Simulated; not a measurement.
Compare A (`[AlH2][O]C[SiH2]S`) with its isomer B (`C[SiH](S)[AlH][OH]`).

Program: an electronic-structure code. Geometries: PBE0-D4/def2-TZVP. ΔE: electronic, gas phase. CCSD(T)/CBS adds triple-zeta CCSD(T) − MP2 to the extrapolated MP2 energy (def2 sets, frozen cores). DFT in def2-TZVPP. B3LYP here is the variant with VWN-RPA as its local correlation; programs differ in this. Each species was taken in one conformer, which may not be the lowest. Close contacts that the SMILES don't draw, and that count in the energies: Al···S 2.63 Å in `C[SiH](S)[AlH][OH]`.

Question: Which isomer does CCSD(T)/CBS put lower? Give the gap. (An estimate is asked.)

Answer: the program gave: B, by 112.5 kJ/mol.

Question: Give E(B) − E(A) in kJ/mol with B2PLYP, HF/def2-TZVPP, CCSD/def2-TZVPP, PBE-D4, B3LYP-D4, CCSD(T)/def2-TZVPP, r2SCAN-D4. (Best estimate.)

Answer: the program gave: B2PLYP -103.4, HF/def2-TZVPP -76.9, CCSD/def2-TZVPP -104.8, PBE-D4 -124.4, B3LYP-D4 -101.0, CCSD(T)/def2-TZVPP -109.3, r2SCAN-D4 -120.1. None reverses the order clearly.

Largest T1 diagnostic: 0.013.

In def2-TZVPP, CCSD(T) changes the Hartree–Fock value by −32.4 kJ/mol (the triples alone add −4.5 kJ/mol) and MP2 changes it by −36.4 kJ/mol.

Wall-clock times of runs on species here (12 atoms): PBE-D4/def2-TZVPP single point (2 runs), 2.6 to 3.3 s each; CCSD(T)/def2-TZVPP single point (2 runs), 2.7 to 3.7 min each. They ran on 4 threads of Arm Neoverse V2. The hosts were shared, so the times are rough. The program was a development build.
